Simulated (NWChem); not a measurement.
Species: CH₅BF₂O; SMILES of its parts CO.FBF

```xyz
10

B     -0.0470     0.8283     0.4680
H      0.3852     1.2131     1.5390
F      0.6703     1.1739    -0.6396
F     -1.3891     0.8327     0.2782
C     -0.0660    -1.6412    -0.5501
O      0.2719    -0.8516     0.5935
H      0.5371    -1.3471    -1.4206
H     -1.1231    -1.4373    -0.7526
H      0.0713    -2.7046    -0.3125
H      1.2032    -0.9593     0.8279
```
Atoms are numbered in this order, from 1.

Coordinates come from a PBE0/def2-SVP optimisation.

Give the principal values of the shielding tensors (ppm) of B1, F3, F4, C5, O6 from PBE0/pcSseg-1, GIAO (NWChem), with their diamagnetic and paramagnetic parts as GIAO splits them.


| atom | σ11 | σ22 | σ33 | isotropic | diamagnetic | paramagnetic |
|---|---|---|---|---|---|---|
| B1 | 91.3 | 97.6 | 100.2 | 96.4 | 191.7 | -95.3 |
| F3 | 257.2 | 346.4 | 372.5 | 325.4 | 472.8 | -147.5 |
| F4 | 271.4 | 346.3 | 381.1 | 332.9 | 472.0 | -139.1 |
| C5 | 107.0 | 116.2 | 183.8 | 135.7 | 248.6 | -112.9 |
| O6 | 225.5 | 262.8 | 339.3 | 275.9 | 391.2 | -115.3 |
